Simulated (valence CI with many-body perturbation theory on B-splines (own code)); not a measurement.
## Valence orbitals of No31+

Method: valence CI with perturbative core correlation (CI+MBPT): three valence electrons over a frozen Dirac-Fock core [Xe] 4f14, radial functions for each j: 9 s, 9 p, 10 d, 8 f, 5 g, 3 h, 1 i, with the one-electron correlation potential Σ1, the two-electron term Σ2, the three-electron term Σ3, Breit, model QED; selected CI, second order for the rest (own B-spline code, finite nucleus).

The last digits are not significant, and no measured levels were compared; by estimate large intervals hold to a few tenths of a per cent, small ones and those within an open d or f shell to about a per cent. Only levels of the ground parity were solved; by the run's estimate the other parity begins above the list, which can be wrong where configurations are misplaced.

These are the spectroscopic orbitals of the CI (the correlating ones are not listed), shaped by the core and the other valence electrons. h is the expectation value of the core's Dirac-Fock operator, without the valence repulsion; Σ1 is computed up to l = 3 at one energy for each symmetry, that of its lowest orbital but kept below the first core excitation, so for empty shells it is not the orbital's own correlation shift; Breit and QED include the response of the core.

| Orbital | h (hartree) | Σ1 (cm⁻¹) | Breit (cm⁻¹) | QED (cm⁻¹) | ⟨r⟩ (bohr) |
| --- | --- | --- | --- | --- | --- |
| 6s1/2 | -29.781 | -15841 | 5175 | 4168 | 0.8920 |
| 7s1/2 | -19.622 | -6282 | 2743 | 2214 | 1.349 |
| 8s1/2 | -13.945 | -3307 | 1605 | 1319 | 1.900 |
| 6p1/2 | -28.195 | -15268 | 7842 | 569 | 0.9181 |
| 7p1/2 | -18.754 | -6397 | 4260 | 314 | 1.386 |
| 8p1/2 | -13.416 | -3435 | 2497 | 190 | 1.949 |
| 6p3/2 | -26.062 | -10934 | 3465 | 705 | 0.9981 |
| 7p3/2 | -17.596 | -4984 | 1953 | 400 | 1.480 |
| 8p3/2 | -12.713 | -2781 | 1403 | 246 | 2.059 |
| 5d3/2 | -38.418 | -20605 | 6295 | -778 | 0.6129 |
| 6d3/2 | -23.583 | -9963 | 2873 | -263 | 1.044 |
| 7d3/2 | -16.199 | -4990 | 1617 | -142 | 1.555 |
| 5d5/2 | -37.564 | -18960 | 3666 | -355 | 0.6291 |
| 6d5/2 | -23.182 | -9840 | 1773 | -88.0 | 1.063 |
| 7d5/2 | -15.974 | -4962 | 1039 | -45.1 | 1.578 |
| 5f5/2 | -31.218 | -35812 | 1173 | -683 | 0.6672 |
| 6f5/2 | -20.217 | -10654 | 710 | -279 | 1.137 |
| 5f7/2 | -31.005 | -31084 | -14.3 | -518 | 0.6737 |
| 6f7/2 | -20.106 | -10169 | 134 | -204 | 1.144 |
| 5g7/2 | -25.105 |  | -533 | -339 | 0.7123 |
| 5g9/2 | -25.083 |  | -974 | -302 | 0.7141 |

Among the shells of the start configuration 5d3, Σ1 is largest in size for 5d3/2, where it is 0.24 % of h.

Lowest root of each symmetry, sizes in configuration state functions:

| J | Parity | Roots | Reference | Variational | Second order | Change by selected CI (cm⁻¹) | Change by second order (cm⁻¹) |
| --- | --- | --- | --- | --- | --- | --- | --- |
| 1/2 | even | 2 | 40 | 3273 | 9766 | -2010 | -2 |
| 3/2 | even | 5 | 71 | 6304 | 15921 | -2260 | -2 |
| 5/2 | even | 5 | 85 | 7709 | 21271 | -1476 | -1 |
| 7/2 | even | 3 | 80 | 7385 | 24148 | -1988 | -3 |
| 9/2 | even | 3 | 68 | 6638 | 23556 | -2075 | -3 |
| 11/2 | even | 1 | 44 | 4541 | 21371 | -2151 | -4 |

Run time: the calculation behind this needed 76 s of wall time on one thread of Intel Xeon Platinum 8488C (Sapphire Rapids). The host was shared, so the time is rough.
